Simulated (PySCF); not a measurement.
SMILES c1c(occ1)-c1ccc(cc1)C=O (C11H8O2) (GFN2-xTB optimised geometry):

```
21

O      2.502    -4.279     0.000
C      2.768    -3.102     0.000
C      1.793    -2.011     0.000
C      0.424    -2.294     0.000
C     -0.502    -1.276     0.000
C     -0.084     0.059     0.000
C     -1.044     1.140     0.000
C     -2.421     1.140     0.000
C     -2.820     2.492     0.000
C     -1.669     3.221     0.000
O     -0.598     2.420     0.000
C      1.287     0.341     0.000
C      2.212    -0.679     0.000
H      3.822    -2.757     0.000
H      0.115    -3.329     0.000
H     -1.555    -1.506     0.000
H     -3.067     0.287     0.000
H     -3.822     2.869     0.000
H     -1.491     4.279     0.000
H      1.610     1.371     0.000
H      3.269    -0.453     0.000
```

Level of theory: PBE0/def2-SVP run with PySCF 2.14.0.

**Question.** What are the frontier orbital energies and the dipole moment?

**Answer.** HOMO-2 -7.79 eV, HOMO-1 -7.31 eV, HOMO -6.37 eV, LUMO -2.01 eV, LUMO+1 -0.46 eV; dipole moment 4.19 D.

On the same geometry PySCF with PBE/def2-SVP gives HOMO-2 -6.71 eV, HOMO-1 -5.53 eV, HOMO -5.48 eV, LUMO -2.74 eV, LUMO+1 -1.36 eV; dipole moment 4.31 D.

Meta-Löwdin charges at PBE0/def2-SVP: O1 -0.39, C2 0.26, C3 -0.05, C4 -0.08, C5 -0.11, C6 0.02, C7 0.16, C8 -0.16, C9 -0.17, C10 0.05, O11 -0.23, C12 -0.12, C13 -0.09, H14 0.06, H15 0.13, H16 0.11, H17 0.12, H18 0.13, H19 0.13, H20 0.12, H21 0.11.
